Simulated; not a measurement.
Reactions of C₃H₅FS, SMILES `C=C(S)CF`.

Calculated with an electronic-structure code (gas phase, PBE0-D4/def2-TZVP geometries, no zero-point term in ΔE). CCSD(T)/CBS is the MP2 limit (def2-TZVPP, def2-QZVPP) plus CCSD(T) − MP2 in def2-TZVPP, frozen cores. This one scheme is used for every species. Scalar relativity is left out up to krypton. Each species was taken in one conformer, which may not be the lowest.

(1) Order these by ΔE at CCSD(T)/CBS, lowest first. (Best estimate.)
A. `C=C(S)CF` + H₂O → `C=C(O)S` + `CF`
B. `C=C(S)CF` + `[NH2][Zn][OH]` → `[NH2][Zn][O]CF` + `C=CS`
C. `C=C(S)CF` + `O[SiH](O)F` → `O[Si](O)(F)CF` + `C=CS`

Largest T1 diagnostic: 0.017, for `[NH2][Zn][OH]`.

## Answers

(1) C (-0.7 kcal/mol), B (+3.1 kcal/mol), A (+10.4 kcal/mol).

Wall-clock times of runs on species here: PBE0-D4/def2-TZVP vibrational analysis (7 runs), 0.8 s to 1.7 min each. They ran on 2 to 4 threads of various AMD EPYC, Arm Neoverse and Intel Xeon processors (where recorded), plus one NVIDIA H100 GPU for one of the runs. Some shared hosts and GPUs; development build.
